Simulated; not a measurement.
A made-up structure of C₂H₅BO, singlet:

```
atom    x (Å)    y (Å)    z (Å)
  B1  -0.2898   0.9243  -1.3063
  C2   0.5865  -1.2206   1.5968
  C3  -0.0459  -0.4311   0.7233
  O4   0.5301   0.0398  -0.3979
  H5   0.1542   1.3801  -2.3203
  H6  -1.4240   1.1788  -1.0021
  H7   1.4506  -0.2155  -0.5664
  H8  -1.0773  -0.1784   0.9659
  H9  -0.0557  -1.4697   2.4025
```

It is relaxed with PBE-D4/def2-SVP and then PBE0-D4/def2-TZVP. Atoms count as bonded within 1.22 times the sum of their covalent radii (H–H: 0.88 Å). The end point is not checked to be a true minimum.

Problem. Does its bonding change? (Judge from chemistry; the calculation decides.)

Solution. By the calculation: Yes. Formed: none; broken: C3–O4.

Where it ends: The first stage lowers the energy by 3.83 eV in 36 steps. It ends as a complex of BH₃O ([BH2][OH]) + C₂H₂ (C#C):
B1  (0.123, 0.948, -1.659)
C2  (0.598, -0.969, 1.440)
C3  (-0.500, -1.011, 1.917)
O4  (-0.935, 0.711, -0.867)
H5  (1.217, 0.539, -1.361)
H6  (-0.065, 1.576, -2.662)
H7  (-0.710, 0.199, -0.077)
H8  (-1.474, -1.053, 2.349)
H9  (1.575, -0.931, 1.015)
(Å)

Labels in which every atom is bracketed show which atoms are joined, not bond orders.

For scale, one of the runs: PBE0-D4/def2-TZVP relaxation, 154 basis functions, launched by `dft run in.yaml --threads 2 --pin off --events-out ev --progress --plain --max-ram 4352MiB`. Hardware: 2 CPU threads of an Arm Neoverse V1, shared host. Wall time about 47 s.
